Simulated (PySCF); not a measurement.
H$_{6}$NSi$_{2}$, charge +1, singlet, at a GFN2-xTB geometry (a state made from the parent by changing its charge); MP2/3-21G (PySCF).

The PySCF input:
```python
from pyscf import gto, scf, mp

mol = gto.Mole()
mol.atom = '''
    Si    1.57939099   -0.22831290   -0.37213996
    N     0.21295467    0.27471267    0.43612364
    Si   -1.60449880    0.08479715    0.14382497
    H     1.37230307   -0.99108403   -1.58520431
    H     2.88280611    0.11167872    0.16188778
    H     0.36241125    0.80974485    1.28698283
    H    -2.05155863   -0.61889996    1.33975423
    H    -1.64636094   -0.69060775   -1.09026078
    H    -2.05877417    1.46539996    0.03038467
'''
mol.basis = '3-21g'
mol.charge = 1
mol.verbose = 4
mol.build()

mf = scf.RHF(mol)
mf.kernel()

pt = mp.MP2(mf)
pt.kernel()
print('E(MP2) = %.10f' % pt.e_tot)
mf.analyze()
```

Q: Predict the main parts of the log of this PySCF run.

A: 
```
PySCF version 2.14.0

[INPUT] verbose = 4
[INPUT] num. atoms = 9
[INPUT] num. electrons = 40
[INPUT] charge = 1
[INPUT] spin (= nelec alpha-beta = 2S) = 0
[INPUT] symmetry False subgroup None
[INPUT] Mole.unit = angstrom
[INPUT] Symbol           X                Y                Z      unit          X                Y                Z       unit  Magmom
[INPUT]  1 Si     1.579390990000  -0.228312900000  -0.372139960000 AA    2.984616414706  -0.431448851705  -0.703242604407 Bohr   0.0
[INPUT]  2 N      0.212954670000   0.274712670000   0.436123640000 AA    0.402426003247   0.519131709248   0.824154236048 Bohr   0.0
[INPUT]  3 Si    -1.604498800000   0.084797150000   0.143824970000 AA   -3.032063299193   0.160243389644   0.271789803174 Bohr   0.0
[INPUT]  4 H      1.372303070000  -0.991084030000  -1.585204310000 AA    2.593276962200  -1.872877383130  -2.995601997380 Bohr   0.0
[INPUT]  5 H      2.882806110000   0.111678720000   0.161887780000 AA    5.447714018123   0.211042194742   0.305923567114 Bohr   0.0
[INPUT]  6 H      0.362411250000   0.809744850000   1.286982830000 AA    0.684858006961   1.530195997277   2.432045075718 Bohr   0.0
[INPUT]  7 H     -2.051558630000  -0.618899960000   1.339754230000 AA   -3.876883939188  -1.169551422904   2.531768568928 Bohr   0.0
[INPUT]  8 H     -1.646360940000  -0.690607750000  -1.090260780000 AA   -3.111171278781  -1.305059507002  -2.060294278555 Bohr   0.0
[INPUT]  9 H     -2.058774170000   1.465399960000   0.030384670000 AA   -3.890519333629   2.769204587349   0.057418704685 Bohr   0.0

nuclear repulsion = 145.702707978837
number of shells = 31
number of NR pGTOs = 87
number of NR cGTOs = 47
basis = 3-21g
ecp = {}

******** <class 'pyscf.scf.hf.RHF'> ********
method = RHF
initial guess = minao
damping factor = 0
level_shift factor = 0
DIIS = <class 'pyscf.scf.diis.CDIIS'>
diis_start_cycle = 1
diis_space = 8
diis_damp = 0
SCF conv_tol = 1e-09
SCF conv_tol_grad = None
SCF max_cycles = 50
direct_scf = True
direct_scf_tol = 1e-13
Set gradient conv threshold to 3.16228e-05
Initial guess from minao.
init E= -631.926589997123
  HOMO = -0.317304243838398  LUMO = -0.0251509855624956  gap/eV = 7.94990
cycle= 1 E= -632.149397628852  delta_E= -0.223  |g|= 0.298  |ddm|= 2.39
  HOMO = -0.629110202471316  LUMO = -0.196726273085277  gap/eV = 11.76577
cycle= 2 E= -632.190211497768  delta_E= -0.0408  |g|= 0.0564  |ddm|= 0.555
  HOMO = -0.612535069208485  LUMO = -0.159903604396589  gap/eV = 12.31673
cycle= 3 E= -632.191754481517  delta_E= -0.00154  |g|= 0.0166  |ddm|= 0.106
  HOMO = -0.610071668927746  LUMO = -0.160148188996931  gap/eV = 12.24304
cycle= 4 E= -632.191846474767  delta_E= -9.2e-05  |g|= 0.00781  |ddm|= 0.0288
  HOMO = -0.611854167734063  LUMO = -0.161099773761216  gap/eV = 12.26565
cycle= 5 E= -632.19186144221  delta_E= -1.5e-05  |g|= 0.00134  |ddm|= 0.00676
  HOMO = -0.611832898714772  LUMO = -0.161002024779172  gap/eV = 12.26773
cycle= 6 E= -632.191862639332  delta_E= -1.2e-06  |g|= 0.000303  |ddm|= 0.00307
  HOMO = -0.611791974570832  LUMO = -0.160948803048174  gap/eV = 12.26807
cycle= 7 E= -632.191862723308  delta_E= -8.4e-08  |g|= 8.62e-05  |ddm|= 0.000768
  HOMO = -0.611794936845608  LUMO = -0.160935946910319  gap/eV = 12.26850
cycle= 8 E= -632.191862730182  delta_E= -6.87e-09  |g|= 2.84e-05  |ddm|= 0.000213
  HOMO = -0.611793812058372  LUMO = -0.160936327364609  gap/eV = 12.26846
cycle= 9 E= -632.191862731143  delta_E= -9.61e-10  |g|= 6.81e-06  |ddm|= 8.86e-05
  HOMO = -0.611794285113934  LUMO = -0.160935909857213  gap/eV = 12.26848
Extra cycle  E= -632.191862731176  delta_E= -3.35e-11  |g|= 3.17e-06  |ddm|= 1.11e-05
converged SCF energy = -632.191862731176

******** <class 'pyscf.mp.mp2.RMP2'> ********
nocc = 20, nmo = 47
E(RMP2) = -632.422555025118  E_corr = -0.230692293941677
E(SCS-RMP2) = -632.429620711901  E_corr = -0.2377579807241
E_corr(same-spin) = -0.0450839676991297
E_corr(oppo-spin) = -0.185608326242547
E(MP2) = -632.4225550251
**** SCF Summaries ****
Total Energy =                        -632.191862731176457
Nuclear Repulsion Energy =             145.702707978837338
One-electron Energy =                -1156.665641956623858
Two-electron Energy =                  378.771071246610120
Two-electron Coulomb Energy =          427.923583487873202
DFT Exchange-Correlation Energy =      -49.152512241263082
HOMO-LUMO gap [eV] =                    12.268481289460652
**** MO energy ****
MO #1   energy= -68.5836247303806  occ= 2
MO #2   energy= -68.4891711809672  occ= 2
MO #3   energy= -15.7071098344638  occ= 2
MO #4   energy= -6.38994482272437  occ= 2
MO #5   energy= -6.29680699296226  occ= 2
MO #6   energy= -4.48517929655395  occ= 2
MO #7   energy= -4.48460233687797  occ= 2
MO #8   energy= -4.48455893478958  occ= 2
MO #9   energy= -4.39291545008916  occ= 2
MO #10  energy= -4.39255873454239  occ= 2
MO #11  energy= -4.39146022628181  occ= 2
MO #12  energy= -1.35175911538003  occ= 2
MO #13  energy= -0.960545943860847 occ= 2
MO #14  energy= -0.914121809563395 occ= 2
MO #15  energy= -0.820435263829682 occ= 2
MO #16  energy= -0.748322729015198 occ= 2
MO #17  energy= -0.705123535800551 occ= 2
MO #18  energy= -0.693439780817119 occ= 2
MO #19  energy= -0.658277698993941 occ= 2
MO #20  energy= -0.611794285113934 occ= 2
MO #21  energy= -0.160935909857213 occ= 0
MO #22  energy= -0.0419225953931828 occ= 0
MO #23  energy= -0.016536936104941 occ= 0
MO #24  energy= 0.0188655922926175 occ= 0
MO #25  energy= 0.0569869256216915 occ= 0
MO #26  energy= 0.0673972710488333 occ= 0
MO #27  energy= 0.0763549868456863 occ= 0
MO #28  energy= 0.122300452502478  occ= 0
 ** Mulliken pop on meta-lowdin orthogonal AOs  **
 ** Mulliken pop  **
 ** Mulliken atomic charges  **
charge of    0Si =      0.97974
charge of    1N =     -0.69505
charge of    2Si =      0.71949
charge of    3H =     -0.01706
charge of    4H =     -0.01336
charge of    5H =      0.25876
charge of    6H =     -0.07340
charge of    7H =     -0.08572
charge of    8H =     -0.07340

WARN: System has nonzero charge 1; the dipole moment is origin-dependent.
Location of origin: [0. 0. 0.]

Dipole moment(X, Y, Z, Debye):  3.74212, -0.21111, -0.35667
```
